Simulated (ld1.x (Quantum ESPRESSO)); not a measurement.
**Nb (Z = 41) PAW: all-electron and pseudo phase curves**

Nb (Z = 41), PAW, made with ld1.x (Quantum ESPRESSO) 7.5 (PBE, scalar-relativistic). Core [Ar] 3d10, reference 4s2 4p6 4d4 5s1 5p0. Waves: 4s (bound): rcut 1.50, rcutus 1.90 bohr; 5s (bound): rcut 1.50, rcutus 1.90 bohr; 4p (bound): rcut 1.75, rcutus 2.10 bohr; 5p (bound, empty): rcut 1.75, rcutus 2.10 bohr; 4d (bound): rcut 2.00, rcutus 2.30 bohr; 4d channel at 4.1 Ry: rcut 2.00, rcutus 2.30 bohr. Local part: all-electron potential smoothed inside 1.70 bohr (lloc = -1). Core correction: Bessel-smoothed model core inside 1.40 bohr. Augmentation charge: PSQ, inside the norm-conserving radii.

The phase is arctan(r·u′/u) with u = r·R(r), unwrapped; energies in Ry, scanned from -6 to 5 Ry. A pole is an energy at which the radial function vanishes at the test radius. The pseudo phase is shifted by a multiple of π to meet the all-electron one at the reference energy, and phase errors are pseudo minus all-electron; the curves can meet again beyond the range given. Levels narrower than the energy grid can be missing from the lists of poles.

Problem. For each channel, where are the poles, and over which energies does the pseudopotential scatter like the atom?

Solution.

```
channel  radius (bohr)  reference energy (Ry)  poles, all-electron  poles, pseudo  unbroken range about the reference energy with phases within 0.05 rad  phase error 1 Ry above the reference energy (rad)
      s           2.50                  -0.29          -4.21, 3.65    -4.21, 3.67                                                        the whole range                                             +0.001
      p           2.50                  -0.08          -2.35, 4.99    -2.35, 4.82                                                        the whole range                                             -0.005
      d           2.50                  -0.22                 0.55           0.54                                                        the whole range                                             -0.002
```

The ghost test of this file was not conclusive. Its overlap operator is not positive definite in a basis up to 400 Ry (lowest eigenvalue p -0.21), so the file is unfit for use: the generalised eigenproblem breaks down once the basis is large enough, and its test numbers describe a broken file.

Phases in the s channel:

```tsv
E (Ry)	all-electron	pseudo
-6.00	1.379	1.379
-5.48	1.361	1.361
-4.96	1.325	1.325
-4.44	0.955	0.955
-3.92	-1.716	-1.716
-3.40	-1.775	-1.775
-2.88	-1.812	-1.812
-2.36	-1.851	-1.851
-1.84	-1.902	-1.902
-1.32	-1.978	-1.978
-0.80	-2.112	-2.112
-0.28	-2.398	-2.398
0.24	-3.106	-3.106
0.76	-3.958	-3.957
1.28	-4.335	-4.334
1.80	-4.500	-4.499
2.32	-4.590	-4.590
2.84	-4.649	-4.648
3.36	-4.692	-4.691
3.88	-4.728	-4.726
4.40	-4.759	-4.756
4.92	-4.789	-4.786
```

The run behind this took 1.5 s of wall time on one thread (processor not recorded).
